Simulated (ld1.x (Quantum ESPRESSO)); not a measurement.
## Plane-wave convergence, ultrasoft potential for Mg (Z = 12)

```json
{"Element": "Mg (Z = 12)", "Generator": "ld1.x (Quantum ESPRESSO) 7.5", "Type": "ultrasoft", "Functional": "LDA (PZ)", "Relativity": "scalar-relativistic", "Frozen core": "[He]", "Valence charge": "10", "Reference configuration": "2s2 2p6 3s1.5 3p0.5", "Partial waves": "2s (bound): rcut 0.95, rcutus 1.25 bohr; 3s (bound): rcut 0.95, rcutus 1.25 bohr; 2p (bound): rcut 1.20, rcutus 1.65 bohr; 3p (bound): rcut 1.20, rcutus 1.65 bohr; 3d channel at 0.05 Ry: rcut 1.10, rcutus 1.35 bohr; 3d channel at 1.3 Ry: rcut 1.10, rcutus 1.35 bohr", "Local potential": "all-electron potential smoothed inside 1.35 bohr (lloc = -1)", "Core correction": "none", "Augmentation charge": "PSQ, inside the norm-conserving radii"}
```

The pseudo-atom Hamiltonian at the reference potential is diagonalised in spherical Bessel functions j_l(qr) that vanish at 20 bohr, with q² up to the cutoff. All-electron valence levels (Ry): 2s -5.9058, 3s -0.3903, 2p -3.5114, 3p -0.1314.

How do the lowest levels (Ry) of each channel move with the cutoff, and are there ghosts?

```tsv
cutoff (Ry)	s #1	s #2	s #3	p #1	p #2	d #1	d #2	f #1	f #2	Σ f·Δε (mRy)
8	-5.2820	-0.2928	-0.0042	-3.1467	-0.0743	0.0360	0.1177	0.0951	0.2152	3610.7
12	-5.6626	-0.3232	-0.0085	-3.3972	-0.0838	0.0360	0.1175	0.0951	0.2152	1295.9
15	-5.7602	-0.3332	-0.0099	-3.4679	-0.0879	0.0360	0.1175	0.0951	0.2152	659.7
21	-5.8709	-0.3504	-0.0123	-3.5013	-0.0918	0.0360	0.1174	0.0951	0.2152	210.1
25	-5.8877	-0.3557	-0.0130	-3.5086	-0.0950	0.0360	0.1173	0.0951	0.2152	122.9
35	-5.9043	-0.3708	-0.0150	-3.5111	-0.1086	0.0359	0.1173	0.0951	0.2152	45.6
45	-5.9053	-0.3826	-0.0167	-3.5112	-0.1273	0.0359	0.1173	0.0951	0.2152	15.7
50	-5.9054	-0.3872	-0.0173	-3.5113	-0.1300	0.0359	0.1173	0.0951	0.2152	6.8
60	-5.9056	-0.3898	-0.0176	-3.5114	-0.1306	0.0359	0.1173	0.0951	0.2152	1.9
70	-5.9057	-0.3902	-0.0177	-3.5114	-0.1309	0.0359	0.1173	0.0951	0.2152	0.8
90	-5.9058	-0.3902	-0.0177	-3.5114	-0.1313	0.0359	0.1173	0.0951	0.2152	0.3
400	-5.9058	-0.3903	-0.0177	-3.5114	-0.1314	0.0359	0.1173	0.0951	0.2152	0.0
```

Result: no extra level below or beside the all-electron valence levels (s, p, d, f tested); 10 mRy is reached at 50 Ry and 1 mRy at 70 Ry.

Test run stopped at test 6 of 9 (negative rho), 5 before it not solved.

Timing: the run behind this needed 4.4 s of wall time on one thread (processor not recorded).
